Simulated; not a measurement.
`[NH]=[Nb]([NH2])([F])[Cl]` + `CBF` → `[CH3][Nb](=[NH])([F])[Cl]` + `NBF`  (redistribution)

Calculated with an electronic-structure code (gas phase, PBE0-D4/def2-TZVP geometries, no zero-point term in ΔE). CCSD(T)/CBS is the MP2 limit (def2-TZVPP, def2-QZVPP) plus CCSD(T) − MP2 in def2-TZVPP, frozen cores. This one scheme is used for every species. Functionals use def2-TZVPP. Elements past krypton have def2 core potentials. For Nb outer-core shells are correlated without core-valence functions, which leaves a few kJ/mol of doubt a bond. One conformer a species, not always the lowest.

| level | ΔE (kJ/mol) |
| --- | --- |
| LDA (SPW92) | -19.3 |
| B97M-V | -13.2 |
| PBE | -15.5 |
| r2SCAN | -16.0 |
| CAM-B3LYP | -15.7 |
| HF/def2-TZVPP | -17.8 |
| MP2/def2-TZVPP | -15.8 |
| HF/def2-QZVPP | -17.8 |

**Question.** What does CCSD(T)/CBS give? (Best estimate.)

**Answer.** The calculation gave: -16.3 kJ/mol. The listed levels differ from it by -3.0, 3.1, 0.8, 0.3, 0.6, -1.5, 0.5, -1.5 kJ/mol.

Largest T1 diagnostic among the species: 0.020, so the coupled-cluster value is less sure than usual.

From BLYP to BHLYP (50 % exact exchange), in def2-TZVPP and without D4, ΔE moves by −3.6 kJ/mol. Leaving LDA and LC-ωPBE aside and taking each functional with its dispersion term where it has one, the values, not all of them listed here, spread over 5.2 kJ/mol, from r2SCAN0-D4 to B97M-V. LDA lies −3.7 kJ/mol from PBE without D4.

CCSD(T)/CBS has its own doubt, a few kJ/mol and more with outer-core shells, so smaller differences from it don't rank the levels.

Wall times of runs on species here (6 to 9 atoms): LC-wPBE/def2-TZVPP single point, 1.9 s on 2 threads; B97M-V/def2-TZVPP single point (4 runs), 1.1 to 19 s each on 2 to 4 threads; MP2/def2-QZVPP single point (2 runs), 15 to 34 s each on 4 threads; CCSD(T)/def2-TZVPP single point (4 runs), 3.1 s to 8.3 min each on 2 to 4 threads. They ran on AMD EPYC 7R13 or Arm Neoverse V1 (where recorded). Some hosts were shared, so the times are rough. The program was a development build.
